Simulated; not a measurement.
cis-Sn(NCMe)2Cl4 (C₄H₆Cl₄N₂Sn), relaxed as a singlet with RKS PBE-D4/def2-SVP, starting from the GFN1-xTB geometry. Force threshold 0.03 eV/Å.

In the def2 sets Sn takes a core potential; there is no spin–orbit coupling.

Start:

```tsv
atom	x (Å)	y (Å)	z (Å)
Sn1	-1.186	0.665	-1.735
N2	-1.358	-0.577	0.338
C3	-1.678	-1.203	1.240
C4	-2.061	-1.992	2.388
H5	-3.105	-2.292	2.296
H6	-1.937	-1.405	3.298
H7	-1.437	-2.884	2.449
Cl8	-0.411	1.949	-3.570
N9	1.046	0.787	-0.806
C10	2.149	0.955	-0.557
C11	3.541	1.158	-0.224
H12	4.031	1.719	-1.020
H13	4.037	0.194	-0.108
H14	3.620	1.717	0.708
Cl15	-3.482	0.206	-2.109
Cl16	-1.460	2.453	-0.174
Cl17	-0.310	-1.453	-2.413
```

(1) Estimate the energy that the relaxation releases and the steps that it takes.

(2) Does the start keep its bonding and symmetry?

(3) Predict the relaxed structure.

Results:

(1) 12.7 kJ/mol, in 33 steps; 65 s on 2 threads of AMD EPYC 7R13 on a shared host and a share (18 GiB) of an NVIDIA H100 80GB HBM3. No frequencies were taken in this run, so the end may be a saddle point.

(2) By distances, no bond broke or formed. The bond that changes most is Sn1–N2, from 2.42 to 2.48 Å (atoms count from 1). Point group Cs at the start, Cs at the end, both within 0.05 Å.

(3) 
| atom | x (Å) | y (Å) | z (Å) |
| --- | --- | --- | --- |
| Sn1 | -0.696 | 0.358 | -0.968 |
| N2 | -0.989 | -0.933 | 1.126 |
| C3 | -1.899 | -1.484 | 1.611 |
| C4 | -3.074 | -2.142 | 2.145 |
| H5 | -3.904 | -1.974 | 1.427 |
| H6 | -3.352 | -1.714 | 3.128 |
| H7 | -2.901 | -3.230 | 2.252 |
| Cl8 | -0.032 | 1.648 | -2.871 |
| N9 | 1.637 | 0.625 | -0.244 |
| C10 | 2.645 | 1.110 | -0.577 |
| C11 | 3.865 | 1.734 | -1.046 |
| H12 | 3.650 | 2.226 | -2.017 |
| H13 | 4.660 | 0.977 | -1.194 |
| H14 | 4.216 | 2.499 | -0.325 |
| Cl15 | -3.020 | -0.105 | -1.349 |
| Cl16 | -0.978 | 2.158 | 0.578 |
| Cl17 | 0.172 | -1.754 | -1.675 |
Bond lengths: 4 × Cl–Sn 2.39 to 2.40 Å; 2 × N–Sn 2.46 to 2.48 Å; 2 × C–C 1.45 Å; 2 × C–N 1.17 Å; 6 × C–H 1.11 Å.
